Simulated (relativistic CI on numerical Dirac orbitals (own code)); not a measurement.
The 4-electron sequence from At LXXXII to Lr C

Method of calculation: Dirac-Coulomb-Breit CI, separate exchange-only KLI orbitals for each configuration, model QED (radiative potential, 1s self-energy scaled to tabulated hydrogen-like ionisation energies), unscaled Slater integrals (own radial code, finite nucleus).

CI space (outside the closed core 1s2): 2s2, 2s 2p, 2p2, 2p 3s, 2p 3p, 2s 3s, 2s 3p. Levels of other configurations are missing.

Energies above each ion's lowest level, in eV. Levels are followed by their leading LS label, which can pass from one level to another where the coupling changes.

| Ion | 2s2 1S_0 | 2s 2p 3P°_0 | 2s 2p 3P°_1 | 2p2 3P_0 | 2s 2p 3P°_2 |
| --- | --- | --- | --- | --- | --- |
| At LXXXII | 0 | 224.91 | 263.35 | 620.94 | 3042.2 |
| Rn LXXXIII | 0 | 229.63 | 268.39 | 633.28 | 3207.9 |
| Fr LXXXIV | 0 | 234.98 | 274.05 | 646.92 | 3382.3 |
| Ra LXXXV | 0 | 240.28 | 279.64 | 660.51 | 3565 |
| Ac LXXXVI | 0 | 246.05 | 285.69 | 675.08 | 3756.9 |
| Th LXXXVII | 0 | 250.92 | 290.81 | 687.87 | 3956.9 |
| Pa LXXXVIII | 0 | 257.03 | 297.17 | 703.23 | 4167.8 |
| Cm XCIII | 0 | 283.73 | 324.75 | 772.98 | 5378.6 |
| Bk XCIV | 0 | 289.02 | 330.14 | 787.01 | 5656.6 |
| Cf XCV | 0 | 293.77 | 334.98 | 800.04 | 5947.4 |
| Es XCVI | 0 | 298.57 | 339.81 | 813.21 | 6252.4 |
| Fm XCVII | 0 | 302.62 | 343.89 | 824.98 | 6571.3 |
| Md XCVIII | 0 | 306.74 | 347.99 | 836.95 | 6906 |
| No XCIX | 0 | 310.42 | 351.62 | 848.13 | 7256.6 |
| Lr C | 0 | 312.69 | 353.79 | 856.56 | 7623 |

The lowest level keeps the configuration 2s2 and J = 0 throughout.

Between Z = 100 and 103 the energy of 2s 2p 3P°_0 follows a local power law Z^1.1. For orientation: electrostatic splittings inside a shell grow about linearly with the screened charge, excitations that change n as its square, and fine structure as its fourth power; written in Z itself the exponents are larger, since the screened charge grows faster in proportion.

Run times: 15 timed runs behind this needed 0.12 to 0.14 s of wall time each (median 0.13 s), on one thread (processor not recorded).
